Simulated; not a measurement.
Two structures of CH$_{7}$BO$_{2}$S, singlet, reached by relaxing down either side of one saddle point (PBE0-D4/def2-TZVP). Energies are electronic, without zero-point energy. Basis: def2-TZVPP and def2-QZVPP; cores frozen in the correlated methods. Extrapolation: Hartree–Fock as exp(−7.88 √X), correlation as X^−2.97. First:

```
atom    x (Å)    y (Å)    z (Å)
  B1  -0.1817  -0.4492   0.6895
  C2  -0.6320  -0.7878   2.1519
  O3   0.0411  -1.4863  -0.1811
  O4  -0.0410   0.8596   0.3170
  H5  -0.0760   1.9113  -3.1609
  S6   0.8710   0.9702  -3.0209
  H7  -0.1060  -1.6619   2.5416
  H8  -0.4872   0.0518   2.8328
  H9  -1.6984  -1.0379   2.1593
 H10   0.2921  -1.2065  -1.0654
 H11   0.2170   0.9698  -0.6073
 H12   1.8008   1.8668  -2.6564
```

Second:

B1  (-0.404, -0.198, -1.396)
C2  (0.429, 0.240, 2.006)
O3  (0.144, -1.429, -1.236)
O4  (-1.707, 0.006, -1.047)
H5  (0.814, 1.002, 1.328)
S6  (0.610, 1.158, -2.081)
H7  (0.939, -0.703, 1.811)
H8  (0.606, 0.545, 3.037)
H9  (-0.641, 0.116, 1.841)
H10  (-0.485, -2.053, -0.860)
H11  (-2.027, 0.899, -1.184)
H12  (1.720, 0.418, -2.217)
(Å)

Task: Which bonds change from the first to the second?

Result: CH₅BO₂ ([CH3][B]([OH])[OH]) + H₂S → BH₃SO₂ ([OH][B]([OH])[SH]) + CH₄; bonds formed: B1–S6, C2–H5; bonds broken: B1–C2, H5–S6.

Task: Give the saddle point's structure and its height above each. (Judge from chemistry; the value comes from the calculation.)

Result: Computed: 48.05 kcal/mol above the first and 60.93 kcal/mol above the second (CCSD(T) at an estimated basis limit (MP2 extrapolated from triple and quadruple zeta, plus CCSD(T) − MP2 in triple zeta)).
```
atom    x (Å)    y (Å)    z (Å)
  B1  -0.3666  -0.1690  -0.2658
  C2   0.2705   0.0536   1.3642
  O3  -0.0127  -1.4590  -0.6340
  O4  -1.6562   0.3562  -0.2913
  H5   0.6708   0.6872   0.2107
  S6   0.8510   1.2569  -1.3833
  H7   1.2027  -0.4612   1.5873
  H8   0.2094   1.0216   1.8628
  H9  -0.5631  -0.5511   1.7312
 H10  -0.5126  -1.7651  -1.3937
 H11  -1.9223   0.6596  -1.1603
 H12   1.8289   0.3704  -1.6276
```

No T1 diagnostic of these runs exceeds 0.012.

Labels in which every atom is bracketed show which atoms are joined, not bond orders.

For scale, one of the runs: CCSD(T)/def2-TZVPP, 264 basis functions, launched by `dft run in.yaml --threads 8 --pin off --events-out ev --progress --plain --max-ram 19148MiB`. Hardware: 8 CPU threads of an Arm Neoverse V1, shared host. Wall time 2.2 min; peak host memory 6.8 GiB.
